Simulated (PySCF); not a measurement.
## How does the mean 13C shielding change from PBE0/cc-pVDZ to PBE0/6-31G?

All runs: PySCF with density fitting, gas phase, non-relativistic, closed shells, each molecule at its own PBE0-D3(BJ)/def2-SVP geometry. Shieldings use GIAOs. All basis functions are spherical. Basis functions per molecule: 99–123 in cc-pVDZ, 59–72 in 6-31G.

Mean 13C shielding (ppm):

```tsv
molecule	PBE0/cc-pVDZ	PBE0/6-31G
CN[Si@H](C)F	184.6	187.2
BN[Si@H](C)N	196.1	198.5
C#C[SiH2]N=C	81.8	86.8
C[C@@H]([SiH3])B(F)F	187.9	191.2
C[SiH2]CB(F)F	199.5	202.8
CO[Si](N)(O)O	147.7	150.6
C[C@H](F)[SiH2]N	145.2	149.0
FB(F)CC[SiH3]	189.6	?
CC[SiH2]B(F)F	187.8	192.0
```

Q: What should PBE0/6-31G give for `FB(F)CC[SiH3]`?

A: The basis change moves the other 8 molecules by +3.4 ppm on average (standard deviation 0.9), which puts `FB(F)CC[SiH3]` at 189.6 + 3.4 = 193.0 ppm. A straight line through the pairs, y = 0.985x + 5.92, gives 192.7 ppm. The run gave 192.8 ppm: the mean change misses by 0.2, the line by 0.1 ppm.

Q: Which of the two rules would one have trusted beforehand?

A: Leaving out each listed molecule in turn and predicting it from the rest, the mean change misses by 0.77 ppm on average and the line by 0.71; so neither has a clear lead.

Q: How even is the effect, and which conclusions about the order would change?

A: Among the 8 molecules with both values given it runs from +2.4 ppm for `BN[Si@H](C)N` to +5.0 ppm for `C#C[SiH2]N=C`; `FB(F)CC[SiH3]` moves by +3.2 ppm, inside this range. The change is of one sign for all of them. Of the 28 pairs among the 8, 1 changes order, the widest-spaced at PBE0/cc-pVDZ being `C[C@@H]([SiH3])B(F)F` and `CC[SiH2]B(F)F`, 0.1 ppm apart there.

The figures describe these molecules alone; neither level is taken as the truth.

Wall times with 10 to 14 atoms in the input: PBE0/6-31G NMR shielding (9 runs), 2.9 to 7.6 s each; PBE0/cc-pVDZ NMR shielding (9 runs), 4.7 to 13 s each. They ran on one thread of various AMD EPYC, Arm Neoverse and Intel Xeon processors. This isn't a like-for-like benchmark. The hosts were shared, so the times are rough.
